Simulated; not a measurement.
Lr XIX, 85 electrons, occupied as [Hg] 5f5.

Method: non-relativistic Kohn-Sham, TPSS, spin-polarised, spherical densities, point nucleus; open shells are filled with parallel spins first (spin-orbit coupling, left out, can overturn this in heavy ions); meta-GGA in the generalised Kohn-Sham scheme; relativity is left out, which matters for an element this heavy; computed with a radial shooting solver on a logarithmic mesh with Libxc functionals.

Energy parts (hartree):
| part | energy |
|---|---|
| total | -33455.9617 |
| kinetic | 33450.7104 |
| electron-nucleus | -78162.7463 |
| Hartree | 11763.9874 |
| exchange-correlation | -507.9132 |

Orbitals (lengths in bohr, moments of r in powers of bohr; <r^-3> diverges for s and p1/2; r(max) is where P^2 peaks; r(90%) holds 90 % of the orbital's charge):
1s down: occ. 1; eigenvalue (hartree) -4684.206; r(max) 0.009744; r(90%) 0.0261; <r^4> 2.076e-07
1s up: occ. 1; eigenvalue (hartree) -4684.206; r(max) 0.009744; r(90%) 0.0261; <r^4> 2.076e-07
2s up: occ. 1; eigenvalue (hartree) -842.9185; r(max) 0.05254; r(90%) 0.0935; <r^4> 0.00003190
2s down: occ. 1; eigenvalue (hartree) -842.9154; r(max) 0.05254; r(90%) 0.0935; <r^4> 0.00003190
2p up: occ. 3; eigenvalue (hartree) -818.8736; r(max) 0.04062; r(90%) 0.0829; <r^-3> 40020; <r^4> 0.00001966
2p down: occ. 3; eigenvalue (hartree) -818.8720; r(max) 0.04062; r(90%) 0.0829; <r^-3> 40020; <r^4> 0.00001965
3s up: occ. 1; eigenvalue (hartree) -231.0254; r(max) 0.1410; r(90%) 0.219; <r^4> 0.0009889
3s down: occ. 1; eigenvalue (hartree) -230.9627; r(max) 0.1410; r(90%) 0.219; <r^4> 0.0009888
3p up: occ. 3; eigenvalue (hartree) -219.0075; r(max) 0.1318; r(90%) 0.212; <r^-3> 9287; <r^4> 0.0008483
3p down: occ. 3; eigenvalue (hartree) -218.9502; r(max) 0.1318; r(90%) 0.212; <r^-3> 9290; <r^4> 0.0008482
3d up: occ. 5; eigenvalue (hartree) -196.6268; r(max) 0.1023; r(90%) 0.189; <r^-3> 1711; <r^4> 0.0005285
3d down: occ. 5; eigenvalue (hartree) -196.5843; r(max) 0.1023; r(90%) 0.189; <r^-3> 1712; <r^4> 0.0005284
4s up: occ. 1; eigenvalue (hartree) -72.06119; r(max) 0.3026; r(90%) 0.447; <r^4> 0.01744
4s down: occ. 1; eigenvalue (hartree) -72.04627; r(max) 0.3026; r(90%) 0.446; <r^4> 0.01741
4p up: occ. 3; eigenvalue (hartree) -66.28342; r(max) 0.2983; r(90%) 0.448; <r^-3> 2547; <r^4> 0.01750
4p down: occ. 3; eigenvalue (hartree) -66.26494; r(max) 0.2984; r(90%) 0.448; <r^-3> 2547; <r^4> 0.01747
4d up: occ. 5; eigenvalue (hartree) -55.48567; r(max) 0.2845; r(90%) 0.447; <r^-3> 438.4; <r^4> 0.01708
4d down: occ. 5; eigenvalue (hartree) -55.45820; r(max) 0.2845; r(90%) 0.447; <r^-3> 438.3; <r^4> 0.01704
4f up: occ. 7; eigenvalue (hartree) -40.40561; r(max) 0.2359; r(90%) 0.433; <r^-3> 120.4; <r^4> 0.01474
4f down: occ. 7; eigenvalue (hartree) -40.35535; r(max) 0.2360; r(90%) 0.433; <r^-3> 120.4; <r^4> 0.01470
5s up: occ. 1; eigenvalue (hartree) -26.49698; r(max) 0.5993; r(90%) 0.864; <r^4> 0.2473
5s down: occ. 1; eigenvalue (hartree) -26.31479; r(max) 0.5983; r(90%) 0.863; <r^4> 0.2464
5p up: occ. 3; eigenvalue (hartree) -24.03613; r(max) 0.6105; r(90%) 0.891; <r^-3> 705.9; <r^4> 0.2781
5p down: occ. 3; eigenvalue (hartree) -23.84841; r(max) 0.6093; r(90%) 0.890; <r^-3> 709.1; <r^4> 0.2774
5d up: occ. 5; eigenvalue (hartree) -19.59426; r(max) 0.6342; r(90%) 0.954; <r^-3> 110.1; <r^4> 0.3603
5d down: occ. 5; eigenvalue (hartree) -19.39779; r(max) 0.6326; r(90%) 0.955; <r^-3> 110.6; <r^4> 0.3606
5f up: occ. 5; eigenvalue (hartree) -13.95482; r(max) 0.6807; r(90%) 1.09; <r^-3> 24.21; <r^4> 0.6020
5f down: occ. 0; eigenvalue (hartree) -13.75452; r(max) 0.6793; r(90%) 1.10; <r^-3> 24.22; <r^4> 0.6110
6s up: occ. 1; eigenvalue (hartree) -12.75678; r(max) 1.123; r(90%) 1.56; <r^4> 2.658
6s down: occ. 1; eigenvalue (hartree) -12.63572; r(max) 1.127; r(90%) 1.57; <r^4> 2.719

The highest occupied level is 6s down at -343.84 eV. The configuration is held as typed, so some empty levels lie below it. Summed over all electrons, <r^2> = 18.24 bohr^2, which gives a Langevin (diamagnetic) susceptibility term of -14.4 x 10^-6 cm^3/mol. Virial ratio -V/T = 2.00016. The spin density at the nucleus is -1.180 e/bohr^3 (1s 0.016, 2s -0.652, 3s -2.245, 4s -0.206, 5s -3.401, 6s 5.309). Spin moment in Bohr magnetons: 5. For comparison, the ionisation energy in NIST's Atomic Spectra Database is 403 eV (theoretical). In exact Kohn-Sham theory the highest level is minus the ionisation energy, but local and semilocal functionals leave it too shallow, through self-interaction and a potential that decays too fast; potentials with the right tail come closer. The electron density at the nucleus is 7.922e+05 e/bohr^3. The density falls to 0.001 e/bohr^3 at r = 2.12 bohr.

Time and hardware: the calculation behind this needed 0.25 s of wall time on one thread (processor not recorded).
